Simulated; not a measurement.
A set of 12 reactions (group exchange), with CCSD(T)/CBS values in kJ/mol:

```json
{"reaction": "`CB([SiH3])BS` + `C/C(Cl)=C/F` → `F/C=C(\\Cl)BS` + `CB(C)[SiH3]`", "ΔE": "-70.3"}
{"reaction": "`S=C[SiH2]S` + `C[O][AlH2]` → `[AlH2][O][SiH2]S` + `CC=S`", "ΔE": "-205.0"}
{"reaction": "`[CH3][GeH3]` + `[OH][GeH]([F])[GeH3]` → `[OH][GeH]([GeH3])[GeH3]` + `CF`", "ΔE": "126.5"}
{"reaction": "`C[CH]([SiH3])[AlH][NH2]` + `BF` → `CC([SiH3])BF` + `[NH2][AlH2]`", "ΔE": "-18.0"}
{"reaction": "`CO[SiH](F)SC` + `F[SiH2]SS` → `CO[SiH](F)S[SiH2]F` + `CSS`", "ΔE": "-20.8"}
{"reaction": "`CC(=O)C=O` + `CC=O` → `CC(=O)CC=O` + `C=O`", "ΔE": "19.4"}
{"reaction": "`CC[SiH2][AlH2]` + `C=C(F)C#CC` → `C=C(F)[SiH2][AlH2]` + `CC#CCC`", "ΔE": "2.1"}
{"reaction": "`C#CC1(C#C)CC1` + `[NH2][GeH3]` → `C#[C][GeH2][NH2]` + `C#CC1CC1`", "ΔE": "-47.7"}
{"reaction": "`B[Si](Cl)(Cl)Cl` + `C=CSC=O` → `C=CS[Si](Cl)(Cl)Cl` + `BC=O`", "ΔE": "-45.0"}
{"reaction": "`CO[SiH2][SeH]` + `CC[SiH3]` → `[SiH3]CC[SeH]` + `CO[SiH3]`", "ΔE": "109.0"}
{"reaction": "`[NH2][GaH][Br]` + `N=CCF` → `N=C[CH2][GaH][NH2]` + `FBr`", "ΔE": "297.0"}
{"reaction": "`C=C=C(O)[SiH3]` + `B[SiH](C)Cl` → `B[SiH](C)[SiH3]` + `C=C=C(O)Cl`", "ΔE": "165.4"}
```

Calculated with an electronic-structure code (gas phase, PBE0-D4/def2-TZVP geometries, no zero-point term in ΔE). CCSD(T)/CBS adds triple-zeta CCSD(T) − MP2 to the extrapolated MP2 energy (def2 sets, frozen cores). This one scheme is used for every species. Double bonds are as drawn, so ΔE can hold a change between cis and trans. DFT in def2-TZVPP. B3LYP here is the variant with VWN-RPA as its local correlation; programs differ in this. For Br, Ga, Ge, Se outer-core shells are correlated without core-valence functions, which leaves a few kJ/mol of doubt a bond. Scalar relativity is left out up to krypton. Each species was taken in one conformer, which may not be the lowest.

Q: Give the mean, mean absolute and largest difference (level minus CCSD(T)/CBS, kJ/mol) for: r2SCAN-D4, PBE0-D4, ωB97X-V, ωB97M-V, PBE, PBE0, B3LYP, HF/def2-TZVPP, SCS-MP2/def2-TZVPP, CCSD/def2-TZVPP, MP2/def2-QZVPP, SCS-MP2/def2-QZVPP, HF/CBS(def2), MP2/CBS(def2). (Best estimate.)

A: Computed: 
```csv
level,mean,mean absolute,largest
r2SCAN-D4,0.9,4.8,-12.1
PBE0-D4,0.3,6.0,-18.1
ωB97X-V,0.6,2.5,6.2
ωB97M-V,0.0,1.4,-3.6
PBE,-0.6,10.2,-29.3
PBE0,1.3,6.8,-17.9
B3LYP,1.4,4.8,19.9
HF/def2-TZVPP,6.3,12.1,54.5
SCS-MP2/def2-TZVPP,1.0,3.1,7.9
CCSD/def2-TZVPP,0.7,2.6,11.0
MP2/def2-QZVPP,1.0,4.6,9.7
SCS-MP2/def2-QZVPP,1.1,3.0,9.8
HF/CBS(def2),5.9,12.0,48.2
MP2/CBS(def2),1.1,4.9,11.2
```

The largest T1 diagnostic in the set is 0.021, for `BC=O` (customary mark 0.02).

CCSD(T)/CBS is a level of theory with its own doubt, and the functionals carry their triple-zeta basis error, so these figures describe this set and don't rank the functionals.

Wall-clock times of runs on species here (2 to 15 atoms): PBE0-D4/def2-TZVPP single point (48 runs), 0.3 to 28 s each on 2 to 4 threads, plus one NVIDIA H100 GPU for 3 of the runs; B97M-V/def2-TZVPP single point (35 runs), 1.1 to 31 s each on 2 to 4 threads; wB97M-V/def2-TZVPP single point (48 runs), 1.1 to 50 s each on 2 to 4 threads, plus one NVIDIA H100 GPU for 3 of the runs; CCSD(T)/def2-QZVPP single point (6 runs), 3.2 to 77 s each on 2 threads, plus one NVIDIA H100 GPU for 2 of the runs; PBE0-D4/def2-TZVP relaxation (48 runs), 1.9 s to 2.4 min each on 2 to 4 threads, plus one NVIDIA H100 GPU for 5 of the runs; PBE0-D4/def2-TZVP vibrational analysis (34 runs), 2.1 s to 5 min each on 2 to 4 threads. They ran on various AMD EPYC, Arm Neoverse and Intel Xeon processors (where recorded). Some hosts and some GPUs were shared with other jobs. The program was a development build.
